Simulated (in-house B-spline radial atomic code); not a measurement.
Atomic self-consistent-field run: Po⁺ (an excited or competing configuration). Computed with an all-electron radial atomic-structure program (B-spline basis): Dirac-Hartree-Fock, average of configuration, Fermi nucleus of rms radius 5.5628 fm.

Command:
```bash
python run_scf.py task.json out
```
Settings (nuclear radius in fm, mass in u):
```
Z                84
configuration    [Kr] 4d9 4f14 5s2 5p6 5d10 6s2 6p3 6g1
hamiltonian      dirac
method           hf
spin_polarised   False
nucleus          fermi
rms_radius       5.5628
atomic_mass      208.98243
speed_of_light   137.035999084
```

Output (hartree, bohr):
```
 radial grid: 90 intervals, B-splines of order 8, outer radius 102 bohr

 iter        energy (Eh)    residual
    1      -22211.134978    1.17e+00
    2      -22212.181814    5.30e-02
    3      -22212.198750    2.30e-02
    4      -22212.201218    1.06e-02
    5      -22212.201750    1.40e-03
    6      -22212.201775    2.18e-04
    7      -22212.201776    3.38e-05
    8      -22212.201776    1.03e-05
    9      -22212.201776    1.08e-06
   10      -22212.201776    2.16e-07

 total energy                    -22212.20178
 kinetic                           26056.8756
 electron-nucleus                 -56285.7281
 electron-electron                  8016.6507

 first-order corrections (not in the total)
   Gaunt                            30.1782
   retardation                      -3.1975
   frequency dependence             -0.6368
   self-energy                      23.1319
   Uehling                          -5.0665
   Wichmann-Kroll                    0.2409
   recoil                            0.0346

 orbital      occ     eigenvalue          <r>       <r^2>       <1/r>     <1/r^2>       r_max    small
 1s1/2      2.000     -3446.5576    0.0155388 0.000335618     105.129     28350.7    0.009481  1.03e-01
 2s1/2      2.000      -629.1530    0.0646414  0.00501458     26.1224     4184.57     0.05545  2.40e-02
 2p1/2      2.000      -603.7360    0.0529816  0.00352573     26.0304     1318.47     0.04047  2.40e-02
 2p3/2      4.000      -513.3268      0.06211  0.00469967     20.5129     576.257     0.04838  2.10e-02
 3s1/2      2.000      -156.6411     0.167823   0.0323761     9.58544     970.274      0.1559  8.12e-03
 3p1/2      2.000      -145.2113     0.158642    0.029426       9.482     313.851      0.1453  8.05e-03
 3p3/2      4.000      -124.6381     0.175143   0.0356538     8.04179     139.666      0.1611  7.18e-03
 3d3/2      4.000      -106.1840     0.152323   0.0272525     7.91699     78.7523       0.125  7.03e-03
 3d5/2      6.000      -101.8765     0.157326   0.0289448     7.60121      71.254      0.1294  6.79e-03
 4s1/2      2.000       -38.9757     0.368758    0.153504     4.07466      252.88      0.3495  2.82e-03
 4p1/2      2.000       -33.9169     0.369474    0.155315     3.96387     80.8156       0.347  2.72e-03
 4p3/2      4.000       -28.7141     0.402336    0.183888     3.48699     36.7021      0.3779  2.41e-03
 4d3/2      3.600       -20.6084     0.406899    0.191573     3.28314     19.5907      0.3691  2.20e-03
 4d5/2      5.400       -19.6252     0.417594    0.201574       3.174     17.7361      0.3786  2.11e-03
 4f5/2      6.000        -8.9043     0.419051    0.207815     2.86741     10.0679      0.3314  1.76e-03
 4f7/2      8.000        -8.6737     0.424576    0.213198     2.82651     9.75697      0.3358  1.73e-03
 5s1/2      2.000        -8.3169     0.806665    0.727455     1.71387     55.7806      0.7511  7.78e-04
 5p1/2      2.000        -6.4332     0.853655    0.819256     1.60029     16.7544      0.7826  6.97e-04
 5p3/2      4.000        -5.3611     0.932241    0.977017     1.43008     7.68871      0.8516  6.00e-04
 5d3/2      4.000        -2.5547      1.09865     1.38326     1.20608     3.51968      0.9577  4.53e-04
 5d5/2      6.000        -2.4070      1.13328     1.47204     1.16375     3.15843      0.9855  4.27e-04
 6s1/2      2.000        -1.4854      1.94429     4.23422    0.665699     9.03173       1.738  1.50e-04
 6p1/2      1.000        -1.0403      2.22539     5.56619    0.575213     2.33492       1.959  1.14e-04
 6p3/2      2.000        -0.9015      2.45269     6.75087    0.514673     1.07405       2.161  9.29e-05
 6g7/2      0.444        -0.0556      21.9766     543.516   0.0556676  0.00414044       23.36  1.49e-06
 6g9/2      0.556        -0.0556      21.9751     543.453   0.0556744  0.00414188       23.36  1.49e-06
```

Time taken, with all properties: 4.4 s on 1 thread of Arm Neoverse V2 (shared host).

For the Dirac Hamiltonian the kinetic term is c α·p + (β - 1)c².
